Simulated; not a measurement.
The numbers below are computed, except where a source is named.
These are the eigenvalues of the occupied orbitals of an atom or ion with whole-number occupations (Ry). Level of theory: scalar-relativistic Kohn-Sham, LDA (Slater exchange, VWN5 correlation), spin-polarised, spherical densities, finite nucleus; Fermi nuclear charge, rms radius of each element as measured or else 0.836 A^(1/3) + 0.57 fm (a radial shooting solver on a logarithmic mesh with Libxc functionals).

1s up: -11682.68
1s down: -11681.73
2s up: -2788.753
2s down: -2787.946
2p up: -2353.298
2p down: -2352.297
3s up: -1120.344
3s down: -1117.559
3p up: -995.8924

Which element is it, and in what charge state? The configuration may be excited. Open shells, if any, are filled with parallel spins first.

Answer. Z = 102, nobelium, charge +88: No88+ in [Ne] 3s2 3p2. The list shows which subshells hold electrons but not how many an open one holds; the 1s level, -5841.3 hartree, gives Z - s = 108.1 by -(Z - s)^2/2, which with screening and relativity narrows Z to a few neighbours, and the depths of the outer levels then fix element, charge and occupations together.

Timing: the calculation behind this needed 0.11 s on one thread (processor not recorded).
